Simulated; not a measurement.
Neutral flerovium, configuration [Rn] 5f14 6d10 7s1.5 7p2.5 (fractional occupations, a model configuration).

All-electron calculation, non-relativistic Kohn-Sham, LDA (Slater exchange, Perdew-Wang correlation), spin-polarised, spherical densities, point nucleus; open shells are filled with parallel spins first (spin-orbit coupling, left out, can overturn this in heavy ions); relativity is left out, which matters for an element this heavy. Program: a radial shooting solver on a logarithmic mesh with Libxc functionals.

Energy parts (Ry):
total: -85367.9092
kinetic: 85349.3908
electron-nucleus: -202247.4019
Hartree: 32738.8390
exchange-correlation: -1208.7370

Orbitals (lengths in bohr, moments of r in powers of bohr):
orbital  occ.  eigenvalue (Ry)      <r>       <r^4>      <r^2>
1s up       1        -11519.01  0.01325   1.382e-07  0.0002344
1s down     1        -11519.01  0.01325   1.382e-07  0.0002344
2s up       1        -2087.936  0.05503  0.00002089   0.003544
2s down     1        -2087.935  0.05503  0.00002089   0.003544
2p up       3        -2034.552  0.04628  0.00001279   0.002587
2p down     3        -2034.551  0.04628  0.00001279   0.002587
3s up       1        -566.4659   0.1348   0.0006292    0.02068
3s down     1        -566.4651   0.1348   0.0006292    0.02068
3p up       3        -539.0022   0.1272   0.0005341    0.01867
3p down     3        -539.0013   0.1272   0.0005341    0.01867
3d up       5        -487.4782   0.1093   0.0003263    0.01386
3d down     5        -487.4774   0.1093   0.0003263    0.01386
4s up       1        -161.8360   0.2776     0.01047    0.08651
4s down     1        -161.8348   0.2776     0.01047    0.08651
4p up       3        -148.2065   0.2742     0.01031    0.08503
4p down     3        -148.2052   0.2742     0.01031    0.08503
4d up       5        -122.5064   0.2650    0.009646    0.08035
4d down     5        -122.5052   0.2650    0.009646    0.08035
4f up       7        -86.21891   0.2431    0.007607    0.06782
4f down     7        -86.21777   0.2431    0.007607    0.06782
5s up       1        -40.61655   0.5391      0.1448     0.3242
5s down     1        -40.61425   0.5391      0.1448     0.3242
5p up       3        -34.58178   0.5506      0.1610     0.3395
5p down     3        -34.57935   0.5506      0.1610     0.3395
5d up       5        -23.55749   0.5777      0.2058     0.3771
5d down     5        -23.55478   0.5777      0.2058     0.3770
5f up       7         -9.30625   0.6463      0.3720     0.4817
5f down     7         -9.30287   0.6462      0.3718     0.4816
6s up       1         -7.10881    1.110       2.635      1.371
6s down     1         -7.10214    1.110       2.624      1.369
6p up       3         -5.03365    1.195       3.668      1.597
6p down     3         -5.02531    1.194       3.635      1.592
6d up       5         -1.72461    1.493       10.41      2.544
6d down     5         -1.70299    1.480       9.907      2.496
7s up       1         -0.69941    2.865       129.6      9.236
7s down   0.5         -0.60189    2.862       134.0      9.268
7p up     2.5         -0.32430    3.562       336.8      14.45
7p down     0         -0.22859    3.721       444.5      16.04

The highest occupied level is 7p up at -4.412 eV. The density falls to 0.001 e/bohr^3 at r = 5.14 bohr. Spin moment in Bohr magnetons: 3. The spin density at the nucleus is 14.68 e/bohr^3 (1s -0.02, 2s 0.01, 3s 0.01, 4s 0.00, 5s -0.02, 6s -0.14, 7s 14.85).

Time and hardware: the run behind this took 0.3 s of wall time on one thread (processor not recorded).
